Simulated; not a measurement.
Reactions of CH₇GeNO (`[CH3][GeH]([NH2])[OH]`).

Calculated with an electronic-structure code (gas phase, PBE0-D4/def2-TZVP geometries, no zero-point term in ΔE). CCSD(T)/CBS adds triple-zeta CCSD(T) − MP2 to the extrapolated MP2 energy (def2 sets, frozen cores). This one scheme is used for every species. For Ge outer-core shells are correlated without core-valence functions, which leaves a few kJ/mol of doubt a bond. Scalar relativity is left out up to krypton. One conformer a species, not always the lowest.

| reaction | HF/CBS(def2) (eV) | CCSD(T)/CBS(def2) (eV) |
| --- | --- | --- |
| `[CH3][GeH]([NH2])[OH]` → `[NH2][GeH2][CH2]O` | 1.69 | 1.58 |
| `[CH3][GeH]([NH2])[OH]` + `C[SiH2]F` → `[CH3][GeH]([OH])[F]` + `C[SiH2]N` | 0.23 | 0.29 |
| `[CH3][GeH]([NH2])[OH]` + BH₃ → `[BH2][GeH]([CH3])[OH]` + NH₃ | 0.46 | 0.30 |
| `[CH3][GeH]([NH2])[OH]` + H₂S → `[NH2][GeH]([OH])[SH]` + CH₄ | -0.70 | -0.65 |
| `[CH3][GeH]([NH2])[OH]` → `[CH3][GeH]` + `NO` | 4.53 | 4.67 |
| `[CH3][GeH]([NH2])[OH]` + H₂ → `[NH2][GeH2][OH]` + CH₄ | -0.47 | -0.20 |
| `[CH3][GeH]([NH2])[OH]` + NH₃ → `[CH3][GeH]([NH2])[NH2]` + H₂O | 0.39 | 0.29 |
| `[CH3][GeH]([NH2])[OH]` + HCl → `[CH3][GeH]([NH2])[Cl]` + H₂O | -0.56 | -0.56 |
| `[CH3][GeH]([NH2])[OH]` + `Cl[SiH]1[SiH2][SiH2]1` → `[CH3][Ge]([NH2])([OH])[Cl]` + `[SiH2]1[SiH2][SiH2]1` | -0.22 | -0.17 |
| `[CH3][GeH]([NH2])[OH]` + `NB(O[SiH3])O[SiH3]` → `[CH3][GeH]([NH2])[NH2]` + `OB(O[SiH3])O[SiH3]` | 0.09 | 0.08 |

Largest T1 diagnostic: 0.015, for `[SiH2]1[SiH2][SiH2]1`.

Wall-clock times of runs on species here (2 to 14 atoms): PBE0-D4/def2-TZVP relaxation (24 runs), 0.15 s to 1.7 min each on 2 to 4 threads, plus one NVIDIA H100 GPU for 3 of the runs; PBE0-D4/def2-TZVP vibrational analysis (18 runs), 0.15 s to 5.9 min each on 2 to 4 threads. They ran on various AMD EPYC, Arm Neoverse and Intel Xeon processors (where recorded). Some hosts and some GPUs were shared, so the times are rough. The program was a development build.
